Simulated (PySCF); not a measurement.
The aim was a calculation of CH4S2Zn (SMILES C[S][Zn][SH]), singlet, at a GFN2-xTB geometry (such geometries of metal compounds can be far from the true shape) with PySCF with WB97X/6-31G.

PySCF was given this input:
```python
from pyscf import gto, scf, dft

mol = gto.M(
    atom='''
Zn    0.09017980    0.56254456    0.51257304
S    -2.16826964    0.20500653    0.47947629
H    -2.53881893    1.14489445    1.32649942
S     1.80209768   -0.48423484   -0.55454838
C     0.69844295   -1.44010939   -1.65098697
H    -0.26136300   -1.63061905   -1.17180158
H     1.20132373   -2.38305493   -1.84174708
H     0.56155791   -0.89924772   -2.58306681
''',
    basis='6-31g',
    verbose=4,
)

mf = dft.RKS(mol)
mf.xc = 'wb97x'
mf.omega = 0.5669
mf.kernel()
```

It wrote (shortened):

```
PySCF version 2.14.0

[INPUT] verbose = 4
[INPUT] num. atoms = 8
[INPUT] num. electrons = 72
[INPUT] charge = 0
[INPUT] spin (= nelec alpha-beta = 2S) = 0
[INPUT] symmetry False subgroup None
[INPUT] Mole.unit = angstrom
[INPUT] Symbol           X                Y                Z      unit          X                Y                Z       unit  Magmom
[INPUT]  1 Zn     0.090179800000   0.562544560000   0.512573040000 AA    0.170415123968   1.063055151264   0.968622664436 Bohr   0.0
[INPUT]  2 S     -2.168269640000   0.205006530000   0.479476290000 AA   -4.097435783809   0.387406195447   0.906078871323 Bohr   0.0
[INPUT]  3 H     -2.538818930000   1.144894450000   1.326499420000 AA   -4.797672457561   2.163536952035   2.506720608194 Bohr   0.0
[INPUT]  4 S      1.802097680000  -0.484234840000  -0.554548380000 AA    3.405471064914  -0.915071227573  -1.047944561021 Bohr   0.0
[INPUT]  5 C      0.698442950000  -1.440109390000  -1.650986970000 AA    1.319865889133  -2.721412336514  -3.119913208526 Bohr   0.0
[INPUT]  6 H     -0.261363000000  -1.630619050000  -1.171801580000 AA   -0.493904489095  -3.081423417998  -2.214384058533 Bohr   0.0
[INPUT]  7 H      1.201323730000  -2.383054930000  -1.841747080000 AA    2.270172836641  -4.503321157495  -3.480397571917 Bohr   0.0
[INPUT]  8 H      0.561557910000  -0.899247720000  -2.583066810000 AA    1.061190652983  -1.699331908940  -4.881288832354 Bohr   0.0

nuclear repulsion = 383.454597859231
number of shells = 38
number of NR pGTOs = 220
number of NR cGTOs = 70
basis = 6-31g
ecp = {}

******** <class 'pyscf.dft.rks.RKS'> ********
method = RKS
initial guess = minao
damping factor = 0
level_shift factor = 0
DIIS = <class 'pyscf.scf.diis.CDIIS'>
diis_start_cycle = 1
diis_space = 8
diis_damp = 0
SCF conv_tol = 1e-09
SCF conv_tol_grad = None
SCF max_cycles = 50
direct_scf = True
direct_scf_tol = 1e-13
XC library pyscf.dft.libxc version 7.1.2
    S. Lehtola, C. Steigemann, M. J. T. Oliveira, and M. A. L. Marques,  SoftwareX 7, 1–5 (2018)
XC functionals = wb97x
    J.-D. Chai and M. Head-Gordon,  J. Chem. Phys. 128, 084106 (2008)
radial grids:
    Treutler-Ahlrichs [JCP 102, 346 (1995); DOI:10.1063/1.469408] (M4) radial grids

becke partition: Becke, JCP 88, 2547 (1988); DOI:10.1063/1.454033
pruning grids: <function nwchem_prune>
grids dens level: 3
symmetrized grids: False
atomic radii adjust function: <function treutler_atomic_radii_adjust>
small_rho_cutoff = 0
Set gradient conv threshold to 3.16228e-05
Initial guess from minao.
tot grids = 111752
init E= -2615.72217466138
  HOMO = -0.317781194254071  LUMO = -0.0994678782434644  gap/eV = 5.94061
cycle= 1 E= -2615.86830720868  delta_E= -0.146  |g|= 0.334  |ddm|= 2.56
  HOMO = -0.331098483218403  LUMO = -0.0454952789181529  gap/eV = 7.77166
cycle= 2 E= -2615.91376924874  delta_E= -0.0455  |g|= 0.172  |ddm|= 0.87
  HOMO = -0.363912251890701  LUMO = -0.0355279216505942  gap/eV = 8.93579
cycle= 3 E= -2615.92192790562  delta_E= -0.00816  |g|= 0.0519  |ddm|= 0.235
  HOMO = -0.363436467590228  LUMO = -0.0316937153768118  gap/eV = 9.02718
cycle= 4 E= -2615.92254931478  delta_E= -0.000621  |g|= 0.0221  |ddm|= 0.0687
  HOMO = -0.361098506896584  LUMO = -0.0300341336398753  gap/eV = 9.00872
cycle= 5 E= -2615.92269474481  delta_E= -0.000145  |g|= 0.00511  |ddm|= 0.0352
  HOMO = -0.360812481634648  LUMO = -0.030378856320687  gap/eV = 8.99156
cycle= 6 E= -2615.92271397729  delta_E= -1.92e-05  |g|= 0.00158  |ddm|= 0.0161
  HOMO = -0.360869999304271  LUMO = -0.0304149731710561  gap/eV = 8.99214
cycle= 7 E= -2615.92271560957  delta_E= -1.63e-06  |g|= 0.000448  |ddm|= 0.00336
  HOMO = -0.360801557632435  LUMO = -0.0304052725724864  gap/eV = 8.99054
cycle= 8 E= -2615.92271592384  delta_E= -3.14e-07  |g|= 0.000107  |ddm|= 0.002
  HOMO = -0.36077480292743  LUMO = -0.0304153231964324  gap/eV = 8.98954
cycle= 9 E= -2615.92271594396  delta_E= -2.01e-08  |g|= 2.77e-05  |ddm|= 0.000542
  HOMO = -0.360779529681779  LUMO = -0.0304147392364067  gap/eV = 8.98968
cycle= 10 E= -2615.92271594496  delta_E= -1.01e-09  |g|= 1.21e-05  |ddm|= 0.000106
  HOMO = -0.360775843646609  LUMO = -0.030414908988301  gap/eV = 8.98958
cycle= 11 E= -2615.92271594514  delta_E= -1.77e-10  |g|= 3.39e-06  |ddm|= 4.51e-05
  HOMO = -0.360776209823896  LUMO = -0.0304150239147276  gap/eV = 8.98959
Extra cycle  E= -2615.92271594518  delta_E= -3.82e-11  |g|= 1.81e-06  |ddm|= 1.11e-05
converged SCF energy = -2615.92271594518
```

Problem. Diagnose this run.

Solution. Omega was given in inverse ångström, but PySCF reads inverse bohr. The run ends without an error, but with the wrong result: -2615.92272 Eh against -2615.91904 Eh for the correct input (-2.30 kcal/mol). Mend: drop the line or give bohr^-1.
```diff
 mf.xc = 'wb97x'
-mf.omega = 0.5669
 mf.kernel()
```
